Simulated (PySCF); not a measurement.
Computed with PBE0-D3(BJ)/def2-TZVP in PySCF. Gas-phase values, no solvent. 

Reference species (SMILES): `CC(C)=[SiH2]` (neutral, multiplicity 1).

```
Property         Result
-------------  --------
LUMO           -0.95 eV
dipole moment    0.17 D
```

Changed species: `[SiH3]C(C)=C`.

Problem. Predict the effect on the LUMO and dipole moment.

Solution. the LUMO rises by 0.73 eV, to -0.22 eV; the dipole moment goes up by 0.63 D, to 0.80 D.
